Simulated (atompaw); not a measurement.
Cutoff test, samarium, PAW (atompaw)

| Item | Value |
| --- | --- |
| Element | Sm (Z = 62) |
| Generator | atompaw 4.2.0.5 |
| Type | PAW |
| Functional | PBE |
| Relativity | scalar-relativistic |
| Frozen core | [Xe] |
| Valence charge | 8 |
| Reference configuration | 4f5.5 5d0.5 6s2 6p0 |
| Partial waves | 6s (bound): rc 3.00 bohr; 6s channel at 1.95 Ry: rc 3.00 bohr; 6p (bound, empty): rc 3.00 bohr; 6p channel at 3 Ry: rc 3.00 bohr; 5d (bound): rc 3.00 bohr; 5d channel at 3.3 Ry: rc 3.00 bohr; 4f (bound): rc 0.95 bohr; 4f channel at 3.9 Ry: rc 0.95 bohr |
| Local potential | bessel scheme, radius 2.95 bohr |
| Core correction | smooth core density matched at 2.45 bohr |
| Augmentation charge | sinc compensation charge, radius 2.60 bohr; PAW radius 3.00 bohr; waves and projectors: custom polynom gramschmidtortho |

The pseudo-atom Hamiltonian at the reference potential is diagonalised in spherical Bessel functions j_l(qr) that vanish at 20 bohr, with q² up to the cutoff. All-electron valence levels (Ry): 6s -0.2802, 6p -0.0947, 5d -0.1628, 4f -0.3736.

**Question.** How do the lowest levels (Ry) of each channel move with the cutoff, and are there ghosts?

**Answer.**

```json
{"cutoff (Ry)": "8", "s #1": "-2.2868", "s #2": "-0.2801", "p #1": "-1.1359", "p #2": "-0.0945", "p #3": "0.0453", "d #1": "-0.1599", "d #2": "0.0451", "f #1": "0.0923", "Σ f·Δε (mRy)": "2563.7"}
{"cutoff (Ry)": "18", "s #1": "-2.3138", "s #2": "-0.2802", "p #1": "-1.3430", "p #2": "-0.0946", "p #3": "0.0453", "d #1": "-0.1628", "d #2": "0.0449", "f #1": "0.0923", "Σ f·Δε (mRy)": "2561.8"}
{"cutoff (Ry)": "35", "s #1": "-2.3149", "s #2": "-0.2802", "p #1": "-1.3458", "p #2": "-0.0947", "p #3": "0.0453", "d #1": "-0.1628", "d #2": "0.0449", "f #1": "0.0923", "Σ f·Δε (mRy)": "2561.6"}
{"cutoff (Ry)": "55", "s #1": "-2.3151", "s #2": "-0.2802", "p #1": "-1.3459", "p #2": "-0.0947", "p #3": "0.0453", "d #1": "-0.1628", "d #2": "0.0449", "f #1": "0.0922", "Σ f·Δε (mRy)": "2561.3"}
{"cutoff (Ry)": "90", "s #1": "-2.3151", "s #2": "-0.2802", "p #1": "-1.3459", "p #2": "-0.0947", "p #3": "0.0453", "d #1": "-0.1628", "d #2": "0.0449", "f #1": "-0.1650", "Σ f·Δε (mRy)": "1146.9"}
{"cutoff (Ry)": "140", "s #1": "-2.3151", "s #2": "-0.2802", "p #1": "-1.3459", "p #2": "-0.0947", "p #3": "0.0453", "d #1": "-0.1628", "d #2": "0.0449", "f #1": "-0.3644", "Σ f·Δε (mRy)": "50.2"}
{"cutoff (Ry)": "230", "s #1": "-2.3151", "s #2": "-0.2802", "p #1": "-1.3459", "p #2": "-0.0947", "p #3": "0.0453", "d #1": "-0.1628", "d #2": "0.0449", "f #1": "-0.3729", "Σ f·Δε (mRy)": "3.5"}
{"cutoff (Ry)": "400", "s #1": "-2.3151", "s #2": "-0.2802", "p #1": "-1.3459", "p #2": "-0.0947", "p #3": "0.0453", "d #1": "-0.1628", "d #2": "0.0449", "f #1": "-0.3735", "Σ f·Δε (mRy)": "0.0"}
```

Result: ghost states, extra bound levels that the all-electron valence spectrum of the same l lacks: s at -31.5 eV, p at -18.3 eV (a true bound ghost makes a file unfit for plane-wave use); 10 mRy is reached at 230 Ry and 1 mRy at over 300 Ry.

Timing: the atompaw run behind this took 16 s (wall time) on one thread (processor not recorded).
